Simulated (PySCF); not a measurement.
The multiplicity was assumed; other spin states weren't computed. The geometry has D3d symmetry (within 0.05 Å) and had no frequency check at the DFT level, so a distortion to lower symmetry isn't ruled out.

Delta-SCF ions had no search for a lower state. Excitations are Tamm–Dancoff values on a coarser integration grid. The basis has no diffuse functions, so Rydberg states are missing or too high.

Z-matrix (Å, degrees):
```
Mg
O 1 1.9131
O 1 1.9132 2 125.58
Mg 3 1.9132 1 114.11 2 -7.80
O 4 1.9131 3 125.58 1 7.80
Mg 5 1.9132 4 114.13 3 -7.80
O 6 2.0081 5 93.67 4 -89.36
Mg 7 1.9132 6 86.06 5 5.74
O 8 1.9131 7 125.58 6 91.70
Mg 7 1.9132 8 114.11 9 7.80
O 10 1.9131 7 125.58 8 -7.80
Mg 11 1.9132 10 114.13 7 7.80
```
Charge 0, spin multiplicity 1.

### Question
What LUMO, brightest of the four lowest singlets (TDA), S1 excitation (TDA), vertical ionisation energy (Delta-SCF), HOMO, dipole moment, total energy and HOMO–LUMO gap does PBE0-D3(BJ)/def2-SVP // B3LYP-D3(BJ)/def2-SVP (PySCF) give?

### Answer

```yaml
LUMO: -1.52 eV
brightest of the four lowest singlets (TDA): 3.88 eV
S1 excitation (TDA): 3.85 eV
vertical ionisation energy (Delta-SCF): 7.96 eV
HOMO: -6.42 eV
dipole_moment: 0.00 D
total_energy: -1650.5908 Ha
HOMO–LUMO gap: 4.90 eV
```
